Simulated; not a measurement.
The numbers below are computed, except where a source is named.
All-electron atom: the radium ion Ra+ in [Rn] 7p1 (not the ground configuration). Code: a radial shooting solver on a logarithmic mesh with Libxc functionals. Model: scalar-relativistic Kohn-Sham, SCAN, spin-polarised, spherical densities, finite nucleus; open shells are filled with parallel spins first (spin-orbit coupling, left out, can overturn this in heavy ions); meta-GGA in the generalised Kohn-Sham scheme; Fermi nuclear charge, rms radius 5.7211 fm.

Normalised radial functions P(r) = r R(r), r in bohr:

```
   r/bohr * 6p down (the largest magnitude, 0.821, reaches the edge; | marks zero)
 0.001799                             *
 0.002498                             *
 0.003468                             *
 0.004814                             |*
 0.006682                             |*
 0.009276                             | *
  0.01288                             |  *
  0.01788                             |   *
  0.02482                             |   *
  0.03445                             |    *
  0.04782                             |  *
  0.06639                            *|
  0.09216                        *    |
   0.1279                       *     |
   0.1776                             *
   0.2465                             |       *
   0.3422                             |      *
   0.4751                        *    |
   0.6648               *             |
   0.9229                         *   |
    1.281                             |                *
    1.778                             |                          *
    2.469                             |                    *
    3.427                             |         *
    4.758                             | *
    6.604                             *
    9.168                             *
    12.73                             *
    17.67                             *
```

6p down: eigenvalue -23.960 eV, 4 radial nodes at r = 0.0631, 0.180, 0.419, 0.980 bohr, <r> = 2.06 bohr, 90 % of the charge inside 2.98 bohr.

The calculation behind this took 0.34 s on one thread of Arm Neoverse V2. The host was shared, so the time is rough.
